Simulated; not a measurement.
Species: Sn3+. Configuration: [Kr] 4d9 5s2 (not the ground configuration).

All-electron calculation, scalar-relativistic Kohn-Sham, PW91, spin-polarised, spherical densities, finite nucleus; open shells are filled with parallel spins first (spin-orbit coupling, left out, can overturn this in heavy ions); Fermi nuclear charge, rms radius 4.6519 fm. Program: a radial shooting solver on a logarithmic mesh with Libxc functionals.

Energy parts (hartree):
part                        energy
total                  -6175.28633
kinetic                 6447.30077
electron-nucleus      -14870.12184
Hartree                 2412.03264
exchange-correlation    -164.49791

Orbitals (lengths in bohr, moments of r in powers of bohr; r(max) is where P^2 peaks):
| orbital | occ. | eigenvalue (hartree) | r(max) |
|---|---|---|---|
| 1s up | 1 | -1067.687 | 0.01878 |
| 1s down | 1 | -1067.687 | 0.01878 |
| 2s up | 1 | -162.3614 | 0.1061 |
| 2s down | 1 | -162.3514 | 0.1061 |
| 2p up | 3 | -145.9105 | 0.08493 |
| 2p down | 3 | -145.9028 | 0.08493 |
| 3s up | 1 | -32.42724 | 0.3075 |
| 3s down | 1 | -32.42218 | 0.3075 |
| 3p up | 3 | -27.05117 | 0.3009 |
| 3p down | 3 | -27.04543 | 0.3009 |
| 3d up | 5 | -18.77230 | 0.2509 |
| 3d down | 5 | -18.76350 | 0.2510 |
| 4s up | 1 | -6.25683 | 0.7442 |
| 4s down | 1 | -6.22306 | 0.7439 |
| 4p up | 3 | -4.62060 | 0.7859 |
| 4p down | 3 | -4.58669 | 0.7856 |
| 4d up | 5 | -2.23447 | 0.8766 |
| 4d down | 4 | -2.20273 | 0.8767 |
| 5s up | 1 | -1.40772 | 1.850 |
| 5s down | 1 | -1.39720 | 1.857 |
| 5p up | 0 | -1.05018 | 2.131 |
| 5p down | 0 | -1.04316 | 2.141 |

The highest occupied level is 5s down at -38.020 eV. The electron density at the nucleus is 1.966e+05 e/bohr^3 (large components only). Spin moment in Bohr magnetons: 1. The spin density at the nucleus is -0.0444 e/bohr^3 (1s -0.0380, 2s -0.6032, 3s 0.1493, 4s -0.4288, 5s 0.8764).

Run on one thread of a shared host, so times are rough (Arm Neoverse V2): 0.22 s of CPU time, 0.22 s wall, 17 iterations on 2259 mesh points.
